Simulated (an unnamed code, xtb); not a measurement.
One start relaxed at several levels (xtb for GFN2-xTB, else the unnamed code in def2-TZVP; the unnamed code runs unrestricted): GeFCl2, start shape: T-shaped, trans Cl/F.

```xyz
4

Ge     0.0643    -0.3360     0.4542
F      0.6135     0.8282     1.6796
Cl    -0.6245    -1.7962    -1.0827
Cl    -0.0533     1.3039    -1.0510
```
Charge 0, spin multiplicity 2.

The start has about Cs symmetry, which a relaxation tends to keep; saddle points are then followed down their imaginary modes, and whether a run stops on one can hang on numerical noise. Bonds are judged by distance (1.2 times the sum of covalent radii, 1.32 for bridging hydrogen, 1.5 where pieces are held stiffly; atoms across a flat four-ring of two O, N, S or halogen bridges, and doubly bridged s-block atoms, are not joined).

The multiplicity alone is fixed; the levels may sit in different spatial states.

```json
[
 {"level": "GFN2-xTB", "first stationary point": "minimum", "lowering from it (kcal/mol)": "0.0", "final structure": "same bonds, pyramidal, angles summing to 312°", "point group": "Cs", "Cl–Ge bonds (Å)": "2.185", "F–Ge bonds (Å)": "1.844", "lowest mode (cm⁻¹)": "94", "rough cost (core-s, shared machine)": "-"},
 {"level": "PBE0-D3(BJ)", "first stationary point": "first-order saddle, 271i cm⁻¹", "lowering from it (kcal/mol)": "22.6", "final structure": "___", "point group": "Cs", "Cl–Ge bonds (Å)": "___", "F–Ge bonds (Å)": "___", "lowest mode (cm⁻¹)": "___", "rough cost (core-s, shared machine)": "400"}
]
```

Estimate the withheld PBE0-D3(BJ) entries.


- PBE0-D3(BJ), final structure: same bonds, pyramidal, angles summing to 323°
- PBE0-D3(BJ), Cl–Ge bonds (Å): 2.143
- PBE0-D3(BJ), F–Ge bonds (Å): 1.730
- PBE0-D3(BJ), lowest mode (cm⁻¹): 129

GFN2-xTB: The run left the plane of its flat start without a push: numerical noise or an electronic solution of lower symmetry broke it.
GFN2-xTB: This xTB method has no spin polarisation; the multiplicity only sets the occupations.
PBE0-D3(BJ): At the end point <S²> = 0.75.
